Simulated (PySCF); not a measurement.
PySCF input (M06-L/def2-TZVPD):

```python
from pyscf import gto, scf, dft

mol = gto.M(
    atom='''
    C     1.10126503   -0.42590153    0.11882443
    N     0.05902261    0.36914836    0.25462138
    C    -1.13701915    0.20228262   -0.27306636
    H     2.03612484   -0.17060416    0.61036532
    H     1.07185192   -1.35069917   -0.47726420
    H    -1.39316111   -0.65888258   -0.90885189
    H    -1.91344924    0.93786092   -0.08114727
    ''',
    basis='def2-tzvpd',
    charge=-1,
    spin=0,
    verbose=4,
)

mf = dft.RKS(mol, xc='m06l').density_fit(auxbasis='def2-universal-jkfit')
mf.grids.level = 4
mf.conv_tol = 1e-9
mf.max_cycle = 100
mf.max_memory = 1500
mf.kernel()
if not mf.converged:
    mf = mf.newton()
    mf.kernel(mf.make_rdm1())
mf.analyze()
```

Output:

```
PySCF version 2.14.0

[INPUT] verbose = 4
[INPUT] num. atoms = 7
[INPUT] num. electrons = 24
[INPUT] charge = -1
[INPUT] spin (= nelec alpha-beta = 2S) = 0
[INPUT] symmetry False subgroup None
[INPUT] Mole.unit = angstrom
[INPUT] Symbol           X                Y                Z      unit          X                Y                Z       unit  Magmom
[INPUT]  1 C      1.101265030000  -0.425901530000   0.118824430000 AA    2.081089297261  -0.804837247733   0.224545629608 Bohr   0.0
[INPUT]  2 N      0.059022610000   0.369148360000   0.254621380000 AA    0.111536568057   0.697589299732   0.481164673659 Bohr   0.0
[INPUT]  3 C     -1.137019150000   0.202282620000  -0.273066360000 AA   -2.148654791886   0.382258751559  -0.516020634232 Bohr   0.0
[INPUT]  4 H      2.036124840000  -0.170604160000   0.610365320000 AA    3.847718303024  -0.322395138111   1.153423290733 Bohr   0.0
[INPUT]  5 H      1.071851920000  -1.350699170000  -0.477264200000 AA    2.025506574889  -2.552451507977  -0.901898627060 Bohr   0.0
[INPUT]  6 H     -1.393161110000  -0.658882580000  -0.908851890000 AA   -2.632692945295  -1.245107624447  -1.717481159893 Bohr   0.0
[INPUT]  7 H     -1.913449240000   0.937860920000  -0.081147270000 AA   -3.615895016857   1.772300281733  -0.153346116056 Bohr   0.0

nuclear repulsion = 65.906198167225
number of shells = 59
number of NR pGTOs = 200
number of NR cGTOs = 147
basis = def2-tzvpd
ecp = {}

******** <class 'pyscf.df.df_jk.DFRKS'> ********
method = DFRKS
initial guess = minao
damping factor = 0
level_shift factor = 0
DIIS = <class 'pyscf.scf.diis.CDIIS'>
diis_start_cycle = 1
diis_space = 8
diis_damp = 0
SCF conv_tol = 1e-09
SCF conv_tol_grad = None
SCF max_cycles = 100
direct_scf = False
XC library pyscf.dft.libxc version 7.1.2
    S. Lehtola, C. Steigemann, M. J. T. Oliveira, and M. A. L. Marques,  SoftwareX 7, 1–5 (2018)
XC functionals = m06l
    Y. Zhao and D. G. Truhlar,  J. Chem. Phys. 125, 194101 (2006)
    Y. Zhao and D. G. Truhlar,  J. Chem. Phys. 125, 194101 (2006)
    Y. Zhao and D. G. Truhlar,  Theor. Chem. Acc. 120, 215 (2008)
radial grids:
    Treutler-Ahlrichs [JCP 102, 346 (1995); DOI:10.1063/1.469408] (M4) radial grids

becke partition: Becke, JCP 88, 2547 (1988); DOI:10.1063/1.454033
pruning grids: <function nwchem_prune>
grids dens level: 4
symmetrized grids: False
atomic radii adjust function: <function treutler_atomic_radii_adjust>
small_rho_cutoff = 0
Set gradient conv threshold to 3.16228e-05
Initial guess from minao.
tot grids = 147928
init E= -133.453701489606
  HOMO = -0.2096961304999  LUMO = -0.0652161385954315  gap/eV = 3.93150
cycle= 1 E= -133.218265225751  delta_E= 0.235  |g|= 0.585  |ddm|= 2.53
  HOMO = 0.185998293878212  LUMO = 0.193114144036203  gap/eV = 0.19363
[...]
cycle= 12 E= -133.336691141356  delta_E= -1.45e-10  |g|= 5.36e-06  |ddm|= 0.000539
  HOMO = 0.0832834038270249  LUMO = 0.17667616037287  gap/eV = 2.54135
Extra cycle  E= -133.33669114135  delta_E= 6.37e-12  |g|= 8.64e-06  |ddm|= 0.000457
converged SCF energy = -133.33669114135
**** SCF Summaries ****
Total Energy =                        -133.336691141349775
Nuclear Repulsion Energy =              65.906198167225014
One-electron Energy =                 -314.944613392350846
Two-electron Energy =                  115.701724083776043
Two-electron Coulomb Energy =          135.119218504712336
DFT Exchange-Correlation Energy =      -19.417494420936301
HOMO-LUMO gap [eV] =                     2.541346349840879
**** MO energy ****
MO #1   energy= -13.9423256371923  occ= 2
MO #2   energy= -9.81147911982464  occ= 2
MO #3   energy= -9.81147393025661  occ= 2
MO #4   energy= -0.636744821212439 occ= 2
MO #5   energy= -0.418398140295899 occ= 2
MO #6   energy= -0.295128446750667 occ= 2
MO #7   energy= -0.197074556186845 occ= 2
MO #8   energy= -0.196230392121379 occ= 2
MO #9   energy= -0.124825838168218 occ= 2
MO #10  energy= -0.0932520136732523 occ= 2
MO #11  energy= 0.0132929325697333 occ= 2
MO #12  energy= 0.0832834038270249 occ= 2
MO #13  energy= 0.17667616037287   occ= 0
MO #14  energy= 0.18844629732019   occ= 0
MO #15  energy= 0.212069325970727  occ= 0
MO #16  energy= 0.228371116309501  occ= 0
MO #17  energy= 0.259649182443854  occ= 0
MO #18  energy= 0.262473301246444  occ= 0
MO #19  energy= 0.275832833688288  occ= 0
MO #20  energy= 0.32072167741692   occ= 0
MO #21  energy= 0.338960419182888  occ= 0
MO #22  energy= 0.344119630977401  occ= 0
MO #23  energy= 0.350958100800687  occ= 0
MO #24  energy= 0.363192428456977  occ= 0
MO #25  energy= 0.367161086340551  occ= 0
MO #26  energy= 0.38167120859874   occ= 0
MO #27  energy= 0.393717831787917  occ= 0
MO #28  energy= 0.397735387540818  occ= 0
MO #29  energy= 0.424242261782504  occ= 0
MO #30  energy= 0.435967006525123  occ= 0
MO #31  energy= 0.449222730706864  occ= 0
MO #32  energy= 0.452281353821005  occ= 0
MO #33  energy= 0.455955218258333  occ= 0
MO #34  energy= 0.460721434567938  occ= 0
MO #35  energy= 0.479217254404681  occ= 0
MO #36  energy= 0.502002077884413  occ= 0
MO #37  energy= 0.511917879963642  occ= 0
MO #38  energy= 0.515750405533082  occ= 0
MO #39  energy= 0.551291931832679  occ= 0
MO #40  energy= 0.552279231847455  occ= 0
MO #41  energy= 0.552977807965329  occ= 0
MO #42  energy= 0.554929166013921  occ= 0
MO #43  energy= 0.563794079387205  occ= 0
MO #44  energy= 0.58654556022423   occ= 0
MO #45  energy= 0.599051714049904  occ= 0
MO #46  energy= 0.651478723951619  occ= 0
MO #47  energy= 0.658989333537869  occ= 0
MO #48  energy= 0.661241333851804  occ= 0
MO #49  energy= 0.662637681966765  occ= 0
MO #50  energy= 0.67044372110277   occ= 0
MO #51  energy= 0.71138903394353   occ= 0
MO #52  energy= 0.717512176440356  occ= 0
MO #53  energy= 0.77812412842902   occ= 0
MO #54  energy= 0.836210390458681  occ= 0
MO #55  energy= 0.860057030285316  occ= 0
MO #56  energy= 0.865493925142443  occ= 0
MO #57  energy= 0.891331031059353  occ= 0
MO #58  energy= 0.891997600042041  occ= 0
MO #59  energy= 0.900629409728189  occ= 0
MO #60  energy= 0.928774266861851  occ= 0
MO #61  energy= 0.943583221280779  occ= 0
MO #62  energy= 0.959570031026549  occ= 0
MO #63  energy= 1.0109216301538    occ= 0
MO #64  energy= 1.02104029627126   occ= 0
MO #65  energy= 1.07284164730873   occ= 0
MO #66  energy= 1.12569329379005   occ= 0
MO #67  energy= 1.13128127233725   occ= 0
MO #68  energy= 1.18176658270868   occ= 0
MO #69  energy= 1.18794011950246   occ= 0
MO #70  energy= 1.2617695144802    occ= 0
MO #71  energy= 1.32843789567532   occ= 0
MO #72  energy= 1.40114849086221   occ= 0
MO #73  energy= 1.42870162931997   occ= 0
MO #74  energy= 1.43466053363976   occ= 0
MO #75  energy= 1.50701874479343   occ= 0
MO #76  energy= 1.66157638915301   occ= 0
MO #77  energy= 1.73435968219794   occ= 0
MO #78  energy= 1.8313677259635    occ= 0
MO #79  energy= 1.85819716395069   occ= 0
MO #80  energy= 1.94038376170144   occ= 0
MO #81  energy= 1.94221829332519   occ= 0
MO #82  energy= 1.97319015648105   occ= 0
MO #83  energy= 1.98451604937771   occ= 0
MO #84  energy= 2.07751243957592   occ= 0
MO #85  energy= 2.09677217305952   occ= 0
MO #86  energy= 2.13368409266183   occ= 0
MO #87  energy= 2.15796194011153   occ= 0
MO #88  energy= 2.167195701998     occ= 0
MO #89  energy= 2.2334214526609    occ= 0
MO #90  energy= 2.26121148512091   occ= 0
MO #91  energy= 2.26642131784915   occ= 0
MO #92  energy= 2.3388527324221    occ= 0
MO #93  energy= 2.45084592235287   occ= 0
MO #94  energy= 2.50072578982126   occ= 0
MO #95  energy= 2.57354065563381   occ= 0
MO #96  energy= 2.59996883383844   occ= 0
MO #97  energy= 2.67699211887328   occ= 0
MO #98  energy= 2.70604812587284   occ= 0
MO #99  energy= 2.74677929192036   occ= 0
MO #100 energy= 2.78591660846515   occ= 0
MO #101 energy= 2.87662859208666   occ= 0
MO #102 energy= 2.9273062032692    occ= 0
MO #103 energy= 2.96599995667282   occ= 0
MO #104 energy= 3.01049520021482   occ= 0
MO #105 energy= 3.10968242662326   occ= 0
MO #106 energy= 3.11306251893549   occ= 0
MO #107 energy= 3.26158884538119   occ= 0
```
